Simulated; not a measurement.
## Relative stability

The two ends of one reaction step of C$_{2}$H$_{8}$AlN, closed shell (PBE0-D4/def2-TZVP).

A:

| atom | x (Å) | y (Å) | z (Å) |
| --- | --- | --- | --- |
| Al1 | -0.0101 | -0.1693 | 0.0641 |
| C2 | 0.5234 | 1.2582 | 1.2869 |
| N3 | -0.1067 | -1.8256 | 0.6925 |
| H4 | 0.0952 | -2.0961 | 1.6414 |
| C5 | -0.4426 | 0.1378 | -1.8163 |
| H6 | -0.2563 | 2.0229 | 1.3669 |
| H7 | 1.4223 | 1.7711 | 0.9292 |
| H8 | 0.7317 | 0.8938 | 2.2962 |
| H9 | -0.3702 | -2.6343 | 0.1532 |
| H10 | -1.2593 | 0.8593 | -1.9230 |
| H11 | -0.7405 | -0.7768 | -2.3358 |
| H12 | 0.4128 | 0.5589 | -2.3552 |

B:

```
12
angstrom
Al -0.3692 -1.3200 -0.7273
C 0.5361 1.0813 1.5589
N -0.2491 -2.4544 0.4287
H 0.4116 -0.0005 1.6505
C -0.4381 0.2002 -1.9187
H -0.4268 1.5533 1.3605
H 1.2322 1.3148 0.7520
H 0.9370 1.4717 2.4942
H -0.2811 -3.3542 0.8602
H -1.0564 0.9910 -1.4893
H -0.8607 -0.0828 -2.8846
H 0.5645 0.5994 -2.0853
```

Computed with an electronic-structure code (basis: def2-TZVPP); correlated methods freeze the cores. B3LYP uses VWN-RPA correlation.

(1) Which structure is lower at CCSD(T), and by how much? (To be estimated.)

No T1 diagnostic of these runs exceeds 0.017.

Answers

(1) By the calculation: A, by 2.541 eV (electronic energy, against the other). By their contacts, A is C₂H₈AlN ([CH3][Al]([CH3])[NH2]) and B is a complex of CH₄AlN ([CH3][Al][NH]) + CH₄.

All methods give the same order:

```json
{"method": "SPW92", "E(B) − E(A) (eV)": "2.617"}
{"method": "PBE-D4", "E(B) − E(A) (eV)": "2.430"}
{"method": "BLYP-D4", "E(B) − E(A) (eV)": "2.285"}
{"method": "r2SCAN-D4", "E(B) − E(A) (eV)": "2.583"}
{"method": "B97M-V", "E(B) − E(A) (eV)": "2.600"}
{"method": "PBE0-D4", "E(B) − E(A) (eV)": "2.651"}
{"method": "B3LYP-D4", "E(B) − E(A) (eV)": "2.488"}
{"method": "r2SCAN0-D4", "E(B) − E(A) (eV)": "2.728"}
{"method": "BHLYP-D4", "E(B) − E(A) (eV)": "2.715"}
{"method": "CAM-B3LYP-D4", "E(B) − E(A) (eV)": "2.619"}
{"method": "wB97X-V", "E(B) − E(A) (eV)": "2.690"}
{"method": "wB97M-V", "E(B) − E(A) (eV)": "2.630"}
{"method": "B2PLYP", "E(B) − E(A) (eV)": "2.477"}
{"method": "PBE-QIDH", "E(B) − E(A) (eV)": "2.701"}
{"method": "RPA on PBE", "E(B) − E(A) (eV)": "2.446"}
{"method": "HF", "E(B) − E(A) (eV)": "2.831"}
{"method": "MP2", "E(B) − E(A) (eV)": "2.500"}
{"method": "CCSD", "E(B) − E(A) (eV)": "2.627"}
{"method": "CCSD(T)", "E(B) − E(A) (eV)": "2.541"}
```

Labels in which every atom is bracketed show which atoms are joined, not bond orders.

For scale, one of the runs: CCSD(T)/def2-TZVPP, 247 basis functions, launched by `dft run in.yaml --threads 4 --pin off --events-out ev --progress --plain --max-ram 9574MiB`. Time: 49 s of wall clock on 4 CPU threads of an Intel Xeon Platinum 8488C; the host was shared. Peak host memory: 5 GiB.
